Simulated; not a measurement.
Species: CF$_{2}$, charge 0, multiplicity 3 (the lowest triplet, an excited state; the ground state is the singlet). 
Structure (B3LYP-D3(BJ)/def2-TZVP minimum search):
SMILES: F[C]F
```xyz
3

F     -1.1297    -0.2200     0.0141
C     -0.0234     0.4961     0.0204
F      1.1453    -0.1107    -0.0277
```
Charge 0, spin multiplicity 3.

Task: Give the harmonic wavenumbers at B3LYP-D3(BJ)/def2-TZVP (finite differences of forces, unscaled).

Result: 511, 1135, 1299 cm⁻¹. Zero-point energy 4.2 kcal/mol.

Task: From these and the geometry, give the ideal-gas thermochemistry at 298.15 K and 1 atm (rigid rotor, harmonic oscillator).

Result: Point group C2v, rotational symmetry number 2. Rotational constants 126.1, 10.25, 9.481 GHz. S(trans) 37.65, S(rot) 19.42, S(vib) 0.71, S(elec, spin only) 2.18, S 60.0 cal/(mol K). H(298) - H(0) 2.53 kcal/mol; G - E(el) -11.1 kcal/mol.
